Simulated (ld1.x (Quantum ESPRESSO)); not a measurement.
Values are calculated unless marked as measured or tabulated.
**Hardness and transferability of assorted potentials**

Generated with ld1.x 7.5 (TM, RRKJ, ultrasoft, PAW), atompaw 4.2 or ONCVPSP 4.0.1. The cutoff is in Ry: for ld1.x and atompaw files where the sum of valence levels is converged to 10 mRy in a Bessel basis, for ONCV files where the hardest occupied wave has 1 mHa per electron of residual kinetic energy. The error is the largest all-electron minus pseudo excitation energy over each file’s own four to seven test configurations (ionisations up to +4, promotions, holes and added fractions of an electron), all of which were solved. The labels leave out finer settings (local radius, basis sizes, second energies), which also bear on the numbers. Spin-polarised tests are not counted. The rows are a selection from randomly drawn settings: files with unsolved tests, undetermined cutoffs or missed reference levels are left out.

A true bound ghost makes a file unfit for plane-wave use even where its test errors are small: the radial tests pick states by their node count and pass the ghost by.

```tsv
element	potential	cutoff (Ry)	largest error (meV)	bound ghosts
S	RRKJ, PBE, scalar-relativistic, rc 1.50/1.50/1.55 (spd), local p, core correction yes, reference 3s2 3p4	30	+149	none
V	TM semilocal, PW91, scalar-relativistic, rc 2.10/2.90/1.85 (spd), local d, core correction yes, reference 3d3 4s0 4p0	70	-417	none
Rb	TM semilocal, LDA (PZ), scalar-relativistic, rc 3.96/4.86/5.12 (spd), local p, core correction yes, reference 4d1 5s0 5p0	6	-6.0	none
Mo	PAW, LDA (PZ), scalar-relativistic, rc 3.10/3.40/1.90 (spd), local smoothed, core correction yes, reference 4d5 5s0 5p0	30	-479	none
Te	TM, PBE, fully relativistic, rc 1.85/1.55/1.75 (spd), local d, core correction yes, reference 5s2 5p2	45	-112	p3/2, s, p1/2
I	ultrasoft, PBE, scalar-relativistic, rc 1.90/1.80/2.00 (spd), local smoothed, core correction no, reference 5s1.5 5p5.5	18	-105	d
Re	RRKJ, PBEsol, scalar-relativistic, rc 2.30/2.80/2.65 (spd), local p, core correction yes, reference 5d5 6s2 6p0	25	-750	none
```

Problem. Fill in the row for W: TM, PBEsol, scalar-relativistic, rc 2.05/3.00/2.20 (spd), local s, core correction yes, reference 5d4 6s0.5 6p0.

Solution. cutoff 30 Ry, largest error -62 meV, bound ghosts: none.

Problem. Fill in the row for Cf: TM, PBE, scalar-relativistic, rc 1.50/1.75/3.25/1.10 (spdf), local s, core correction yes, reference 5f9 6s2 6p6 6d0 7s0 7p0.

Solution. cutoff 180 Ry, largest error +380 meV, bound ghosts: none.

Run times: 9 timed runs behind this needed 1.6 to 3.2 s of wall time each (median 2 s), on one thread (processor not recorded).
